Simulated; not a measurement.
Program: an electronic-structure code.

input.yaml

```yaml
crystal:
  periodic: [false, false, false]
  atoms:
    - { symbol: Ga, position_ang: [-0.232413, -0.017772, -0.630643] }
    - { symbol: H, position_ang: [0.08409, -0.34225, 2.83247] }
    - { symbol: "N", position_ang: [1.53774, 0.007628, -1.125336] }
    - { symbol: H, position_ang: [2.291519, -0.353684, -0.563844] }
    - { symbol: H, position_ang: [1.869719, 0.392624, -1.997826] }
    - { symbol: H, position_ang: [-1.272931, 0.614006, -1.670835] }
    - { symbol: H, position_ang: [0.294775, -0.300552, 3.546015] }
magnetization:
  spin_polarized: true
  initial_magnetization: 2
basis:
  gaussian: { orbitals: def2-TZVP }
hamiltonian:
  xc: b3lyp
  dispersion: d4
neb:
  order_check: false
  images: 5
  f_tol: 0.05
  max_iterations: 8
  max_displacement: 0.02
  optimiser: fire
  final_atoms:
    - { symbol: Ga, position_ang: [-0.04324525, -0.54668918, -0.63313036] }
    - { symbol: H, position_ang: [-0.11726309, -0.45316818, 2.72441264] }
    - { symbol: "N", position_ang: [1.63758301, -0.06903873, -1.20652007] }
    - { symbol: H, position_ang: [2.40976048, -0.70860925, -1.29961356] }
    - { symbol: H, position_ang: [1.89218887, 0.87014568, -1.47497696] }
    - { symbol: H, position_ang: [-1.13121333, 0.62595203, -0.560841] }
    - { symbol: H, position_ang: [-0.0753117, 0.28140763, 2.8406703] }
  initial_path:
    images:
      - { positions_ang: [[-0.232413, -0.017772, -0.630643], [0.08409, -0.34225, 2.83247], [1.53774, 0.007628, -1.125336], [2.291519, -0.353684, -0.563844], [1.869719, 0.392624, -1.997826], [-1.272931, 0.614006, -1.670835], [0.294775, -0.300552, 3.546015]] }
      - { positions_ang: [[-0.15484107, 0.00124985, -0.41659861], [0.06520668, -0.2429589, 2.49810111], [1.57663111, 0.00164176, -1.07742915], [2.215731, -0.54927889, -0.80344187], [1.96417133, 0.55926815, -1.7405601], [-1.30483479, 0.45994951, -1.36349422], [0.21043473, -0.22987148, 3.29342383]] }
      - { positions_ang: [[-0.07726913, 0.0202717, -0.20255422], [0.04632336, -0.14366779, 2.16373223], [1.61552222, -0.00434448, -1.0295223], [2.139943, -0.74487378, -1.04303975], [2.05862366, 0.7259123, -1.48329419], [-1.33673857, 0.30589301, -1.05615343], [0.12609446, -0.15919096, 3.04083267]] }
      - { positions_ang: [[0.0003028, 0.03929355, 0.01149017], [0.02744004, -0.04437669, 1.82936334], [1.65441332, -0.01033072, -0.98161545], [2.064155, -0.94046868, -1.28263762], [2.153076, 0.89255645, -1.22602829], [-1.36864236, 0.15183652, -0.74881265], [0.04175419, -0.08851044, 2.7882415]] }
      - { positions_ang: [[-0.01421321, -0.15603402, -0.20338334], [-0.02079433, -0.18064052, 2.12771311], [1.64880322, -0.02990006, -1.05658366], [2.17935683, -0.8631822, -1.28829627], [2.06611362, 0.8850862, -1.30901118], [-1.28949935, 0.30987502, -0.68615543], [0.00273223, 0.03479558, 2.80571777]] }
      - { positions_ang: [[-0.02872923, -0.3513616, -0.41825685], [-0.06902871, -0.31690435, 2.42606287], [1.64319312, -0.04946939, -1.13155186], [2.29455865, -0.78589573, -1.29395491], [1.97915124, 0.87761594, -1.39199407], [-1.21035634, 0.46791353, -0.62349822], [-0.03628973, 0.1581016, 2.82319403]] }
      - { positions_ang: [[-0.04324525, -0.54668918, -0.63313036], [-0.11726309, -0.45316818, 2.72441264], [1.63758301, -0.06903873, -1.20652007], [2.40976048, -0.70860925, -1.29961356], [1.89218887, 0.87014568, -1.47497696], [-1.13121333, 0.62595203, -0.560841], [-0.0753117, 0.28140763, 2.8406703]] }
```

Command:

```bash
$ dft run input.yaml --threads 4 --pin off --max-ram 5120MiB --backend cpu --events-out ev --progress --plain --runs-dir out
```

**Question.** Does this input run?

**Answer.** The program refused the input.

```
Error: a molecule whose nuclei and cores have a total charge of 43 cannot have a net charge of 0 together with 2 unpaired electrons
```

Time and hardware: the B3LYP-D4/def2-TZVP path search behind this (7 atoms in its input) lasted 0.03 s of wall time on 4 threads of Arm Neoverse V1. The host was shared, and the program was a development build.
